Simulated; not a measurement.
Input (HF/def2-TZVP):

Input:
```yaml
crystal:
  periodic: [false, false, false]
  atoms:
    - {symbol: In, position_ang: [0.14474588, 0.07552198, 0.26034827]}
    - {symbol: O, position_ang: [1.04721742, 0.36249829, -1.53043968]}
    - {symbol: H, position_ang: [0.45433642, 0.07253254, -2.23716014]}
    - {symbol: O, position_ang: [-1.71957524, -0.72531941, 0.09804356]}
    - {symbol: H, position_ang: [-2.16802176, -0.87054049, 0.93926404]}
basis:
  gaussian:
    orbitals: def2-TZVP
hamiltonian:
  xc: {name: HF}
magnetization: {spin_polarized: true, initial_magnetization: 1}
relax: {f_tol: 0.003, max_steps: 100}
```

Output:

```
Functional definition: HF
integrals: 0.04 GiB planned
996 factors; their error is unknown
mean field: 0.35 GiB planned
mean field evaluation 1: about -9250.0829 eV, gradient 4.0e1 eV
mean field evaluation 2: about -9252.4390 eV, gradient 3.5e1 eV
mean field evaluation 4: about -9256.5024 eV, gradient 9.6e-1 eV
mean field evaluation 8: about -9256.5264 eV, gradient 1.5e-1 eV
mean field evaluation 16: about -9250.3350 eV, gradient 4.0e1 eV
mean field -9256.76365740 eV, -340.1797899495 hartree, gradient 1.7e-5 eV, S^2 0.762620; 0 other end points of the search recorded, 0 dependent functions left out
the calculation of the forces begins
reference -9256.76365740 eV, -340.1797899495 hartree; 20, 19 occupied and 104, 105 virtual orbitals, 996 factors
relax step   1: F+E_penalty+E_count = -9256.76365740 eV  Δ(F+E_penalty+E_count) = +0.000e0 eV  max|allowed force component| = 1.393e0 eV/Å  Δτ_max = 0.0000 Å  (59 SCF iters, accepted)
these checks for a lower state are left out or cut short: starts, cluster_reference, orbital_swaps, neighbouring_geometries, increment
integrals: 0.04 GiB planned
996 factors; their error is unknown
mean field: 0.35 GiB planned
mean field evaluation 32: about -9256.8508 eV, gradient 2.0e-5 eV
mean field -9256.85081455 eV, -340.1829929159 hartree, gradient 2.0e-5 eV, S^2 0.759197; 0 other end points of the search recorded, 0 dependent functions left out
the calculation of the forces begins
reference -9256.85081455 eV, -340.1829929159 hartree; 20, 19 occupied and 104, 105 virtual orbitals, 996 factors
relax step   2: F+E_penalty+E_count = -9256.85081455 eV  Δ(F+E_penalty+E_count) = -8.716e-2 eV  max|allowed force component| = 3.942e-1 eV/Å  Δτ_max = 0.0672 Å  (43 SCF iters, accepted)
these checks for a lower state are left out or cut short: starts, cluster_reference, orbital_swaps, neighbouring_geometries, increment
integrals: 0.04 GiB planned
996 factors; their error is unknown
mean field: 0.35 GiB planned
mean field -9256.85916136 eV, -340.1832996555 hartree, gradient 2.6e-5 eV, S^2 0.758910; 0 other end points of the search recorded, 0 dependent functions left out
the calculation of the forces begins
reference -9256.85916136 eV, -340.1832996555 hartree; 20, 19 occupied and 104, 105 virtual orbitals, 996 factors
relax step   3: F+E_penalty+E_count = -9256.85916136 eV  Δ(F+E_penalty+E_count) = -8.347e-3 eV  max|allowed force component| = 5.766e-2 eV/Å  Δτ_max = 0.0200 Å  (43 SCF iters, accepted)
these checks for a lower state are left out or cut short: starts, cluster_reference, orbital_swaps, neighbouring_geometries, increment
integrals: 0.04 GiB planned
996 factors; their error is unknown
mean field: 0.35 GiB planned
mean field -9256.86018971 eV, -340.1833374468 hartree, gradient 2.6e-5 eV, S^2 0.758779; 0 other end points of the search recorded, 0 dependent functions left out
the calculation of the forces begins
reference -9256.86018971 eV, -340.1833374468 hartree; 20, 19 occupied and 104, 105 virtual orbitals, 996 factors
relax step   4: F+E_penalty+E_count = -9256.86018971 eV  Δ(F+E_penalty+E_count) = -1.028e-3 eV  max|allowed force component| = 1.887e-2 eV/Å  Δτ_max = 0.0151 Å  (44 SCF iters, accepted)
these checks for a lower state are left out or cut short: starts, cluster_reference, orbital_swaps, neighbouring_geometries, increment
integrals: 0.04 GiB planned
996 factors; their error is unknown
mean field: 0.35 GiB planned
mean field -9256.86020715 eV, -340.1833380876 hartree, gradient 2.6e-5 eV, S^2 0.758777; 0 other end points of the search recorded, 0 dependent functions left out
the calculation of the forces begins
reference -9256.86020715 eV, -340.1833380876 hartree; 20, 19 occupied and 104, 105 virtual orbitals, 996 factors
relax step   5: F+E_penalty+E_count = -9256.86020715 eV  Δ(F+E_penalty+E_count) = -1.744e-5 eV  max|allowed force component| = 2.530e-3 eV/Å  Δτ_max = 0.0025 Å  (45 SCF iters, accepted)
integrals: 0.04 GiB planned
996 factors; their error is unknown
mean field: 0.35 GiB planned
mean field evaluation 64: about -9256.6166 eV, gradient 5.5e-1 eV
mean field -9256.86020715 eV, -340.1833380876 hartree, gradient 2.6e-5 eV, S^2 0.758777; 1 other end points of the search recorded, 0 dependent functions left out
the calculation of the forces begins
reference -9256.86020715 eV, -340.1833380876 hartree; 20, 19 occupied and 104, 105 virtual orbitals, 996 factors
Total energy: -9256.86020715 eV, -340.1833380876 hartree
Atom 0 at     0.150118     0.078320     0.269920 Å, force     0.000107     0.000182     0.002530 eV/Å
Atom 1 at     0.977966     0.334524    -1.503553 Å, force     0.000564     0.000285     0.000834 eV/Å
Atom 2 at     0.469460     0.078060    -2.253824 Å, force    -0.000886    -0.000509    -0.002458 eV/Å
Atom 3 at    -1.666359    -0.701407     0.122226 Å, force     0.000488     0.000099    -0.002009 eV/Å
Atom 4 at    -2.172482    -0.874804     0.895287 Å, force    -0.000274    -0.000057     0.001103 eV/Å
Dipole moment:    -0.062097     0.003263     0.550386 e Å
```
